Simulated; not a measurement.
All-electron atom: the argon ion Ar2+ in [Ne] 3s1 3p5 (not the ground configuration). All-electron calculation, Dirac Kohn-Sham, exchange-only B88, spin-unpolarised, spherical densities, finite nucleus; open shells fill j = l - 1/2 first; Fermi nuclear charge, rms radius 3.4274 fm. Program: a radial shooting solver on a logarithmic mesh with Libxc functionals.

Spin-orbit splittings of the eigenvalues, e(l+1/2) - e(l-1/2), with zeta = 2 splitting/(2l+1) and mean radii in bohr:

| shell | occ. | splitting (eV) | zeta (eV) | <r> j=l-1/2 | <r> j=l+1/2 |
|---|---|---|---|---|---|
| 2p | 6 | 2.244 | 1.496 | 0.3746 | 0.3770 |
| 3p | 5 | 0.2267 | 0.1511 | 1.460 | 1.467 |
| 3d | 0 | 0.01169 | 0.004675 | 2.020 | 2.022 |

The run behind this took 0.11 s of wall time on one thread (processor not recorded).
